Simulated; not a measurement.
Results at the PBE0-D4/def2-TZVP geometry: LUMO energy (B3LYP/def2-TZVPP) 0.85 eV; HOMO–LUMO gap (PBE0/def2-TZVPP) 8.96 eV; HOMO energy (PBE/def2-TZVPP) -6.10 eV.

Each molecule was computed in one conformer, which needn't be the lowest.

Q: Which molecule gave them?
A. `OC1CCC1`
B. `C[SiH2]B(O)O`
C. `OCC1CC1`
D. `C=COCC`

A: C. The others give `C=COCC`: 0.67, 7.62, -5.48; `C[SiH2]B(O)O`: -0.30, 7.71, -6.49; `OC1CCC1`: 0.71, 8.64, -6.00.

B3LYP here is the variant with VWN-RPA as its local correlation; programs differ in this.

Wall times of runs on species here: PBE0-D4/def2-TZVP vibrational analysis (2 runs), 2.2 to 2.7 min each. They ran on 4 threads of Arm Neoverse V1 or Arm Neoverse V2. Shared hosts; development build.
